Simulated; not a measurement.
Geometry optimisation of C₂H₈B₄⁺, that is nido-2,3-C2B4H8 with one electron fewer.

```yaml
crystal:
  periodic: [false, false, false]
  atoms:
    - {symbol: C, position_ang: [-0.864624, -1.131514, -0.112023]}
    - {symbol: B, position_ang: [-1.131058, 0.035980, 0.835737]}
    - {symbol: B, position_ang: [0.907480, 0.401722, -0.997056]}
    - {symbol: B, position_ang: [0.097830, 1.248095, 0.357904]}
    - {symbol: B, position_ang: [0.575271, -0.411159, 0.557803]}
    - {symbol: C, position_ang: [0.186084, -0.943012, -1.056689]}
    - {symbol: H, position_ang: [-1.205989, -2.149119, 0.106306]}
    - {symbol: H, position_ang: [-1.775616, 0.050753, 1.846107]}
    - {symbol: H, position_ang: [1.947557, 0.718723, -1.501295]}
    - {symbol: H, position_ang: [0.432695, 2.245233, 0.929276]}
    - {symbol: H, position_ang: [1.349271, -0.915901, 1.317933]}
    - {symbol: H, position_ang: [0.627353, -1.820218, -1.541993]}
    - {symbol: H, position_ang: [-1.245166, 1.214644, 0.233213]}
    - {symbol: H, position_ang: [0.098912, 1.455773, -0.975203]}
basis:
  gaussian: {orbitals: def2-SVP}
total_charge: 1
magnetization: {spin_polarized: true, initial_magnetization: 1}
hamiltonian: {xc: r2scan, dispersion: d4}
scf: {lower_state_search: "off"}
output: {orbitals: {seedname: orbitals}}
relax: {f_tol: 0.02, max_steps: 100}
```

```sh
$ dft run in.yaml --threads 4 --pin off --events-out ev --progress --plain --max-ram 4787MiB
```

Output, abridged:

```
Functional definition: r2SCAN
mean field -4893.45318553 eV, -179.8310876665 hartree, gradient 7.3e-6 eV, S^2 0.757576; 0 other end points of the search recorded, 0 dependent functions left out
relax step   1: F+E_penalty+E_count = -4893.52086289 eV  Δ(F+E_penalty+E_count) = +0.000e0 eV  max|allowed force component| = 2.053e0 eV/Å  Δτ_max = 0.0000 Å  (19 SCF iters, accepted)
mean field -4893.69376388 eV, -179.8399287579 hartree, gradient 3.5e-6 eV, S^2 0.758170; 0 other end points of the search recorded, 0 dependent functions left out
relax step   2: F+E_penalty+E_count = -4893.76127300 eV  Δ(F+E_penalty+E_count) = -2.404e-1 eV  max|allowed force component| = 8.561e-1 eV/Å  Δτ_max = 0.0788 Å  (21 SCF iters, accepted)
mean field -4893.73297842 eV, -179.8413698657 hartree, gradient 2.5e-6 eV, S^2 0.758527; 0 other end points of the search recorded, 0 dependent functions left out
relax step   3: F+E_penalty+E_count = -4893.80043237 eV  Δ(F+E_penalty+E_count) = -3.916e-2 eV  max|allowed force component| = 1.910e-1 eV/Å  Δτ_max = 0.0190 Å  (23 SCF iters, accepted)
mean field -4893.73739039 eV, -179.8415320026 hartree, gradient 2.5e-6 eV, S^2 0.758562; 0 other end points of the search recorded, 0 dependent functions left out
relax step   4: F+E_penalty+E_count = -4893.80482851 eV  Δ(F+E_penalty+E_count) = -4.396e-3 eV  max|allowed force component| = 6.970e-2 eV/Å  Δτ_max = 0.0149 Å  (23 SCF iters, accepted)
mean field -4893.73817879 eV, -179.8415609757 hartree, gradient 5.2e-6 eV, S^2 0.758534; 0 other end points of the search recorded, 0 dependent functions left out
relax step   5: F+E_penalty+E_count = -4893.80562128 eV  Δ(F+E_penalty+E_count) = -7.928e-4 eV  max|allowed force component| = 2.121e-2 eV/Å  Δτ_max = 0.0088 Å  (16 SCF iters, accepted)
mean field -4893.73817066 eV, -179.8415606770 hartree, gradient 2.3e-6 eV, S^2 0.758524; 0 other end points of the search recorded, 0 dependent functions left out
relax step   6: F+E_penalty+E_count = -4893.80561221 eV  Δ(F+E_penalty+E_count) = +9.076e-6 eV  max|allowed force component| = 1.327e-2 eV/Å  Δτ_max = 0.0031 Å  (15 SCF iters, rejected (line search))
mean field -4893.73822830 eV, -179.8415627951 hartree, gradient 2.8e-6 eV, S^2 0.758525; 0 other end points of the search recorded, 0 dependent functions left out
relax step   7: F+E_penalty+E_count = -4893.80567188 eV  Δ(F+E_penalty+E_count) = -5.059e-5 eV  max|allowed force component| = 2.562e-3 eV/Å  Δτ_max = 0.0015 Å  (14 SCF iters, accepted)
Total energy: -4893.80568491 eV, -179.8440417798 hartree
Atom 0 at    -0.809882    -1.191555    -0.098819 Å, force     0.002353     0.001564    -0.000082 eV/Å
Atom 1 at    -1.136987     0.041409     0.848965 Å, force    -0.000115     0.000351    -0.000110 eV/Å
Atom 2 at     0.919861     0.410433    -1.000296 Å, force    -0.000167     0.000342    -0.000063 eV/Å
Atom 3 at     0.065637     1.281995     0.328832 Å, force     0.001451    -0.001907     0.001232 eV/Å
Atom 4 at     0.596233    -0.429084     0.577539 Å, force    -0.001130    -0.000276    -0.001313 eV/Å
Atom 5 at     0.205931    -1.009305    -1.012112 Å, force    -0.000588     0.001038     0.002562 eV/Å
Atom 6 at    -1.301127    -2.155822     0.086308 Å, force    -0.000419     0.000060     0.000374 eV/Å
Atom 7 at    -1.771351     0.033823     1.856566 Å, force    -0.000527    -0.000294    -0.000368 eV/Å
Atom 8 at     1.960707     0.703401    -1.498837 Å, force    -0.000257    -0.000245    -0.000611 eV/Å
Atom 9 at     0.408588     2.266163     0.906673 Å, force     0.000121    -0.000133     0.000108 eV/Å
Atom 10 at     1.375115    -0.886702     1.352534 Å, force    -0.000068    -0.000019    -0.000079 eV/Å
Atom 11 at     0.617351    -1.811622    -1.638549 Å, force     0.000389     0.000204    -0.000354 eV/Å
Atom 12 at    -1.259353     1.248863     0.269850 Å, force    -0.001028    -0.000433    -0.000191 eV/Å
Atom 13 at     0.129279     1.498001    -0.978634 Å, force    -0.000014    -0.000251    -0.001104 eV/Å
Dipole moment:    -0.174793    -0.062969    -0.206981 e Å
Checks for a lower state left out: stability, starts, cluster_reference, orbital_swaps, neighbouring_geometries, increment
```

Hardware: 4 threads of Arm Neoverse V1 on a shared host. Wall time 18 s.

The relaxation made no stability test and no search for a lower SCF solution.
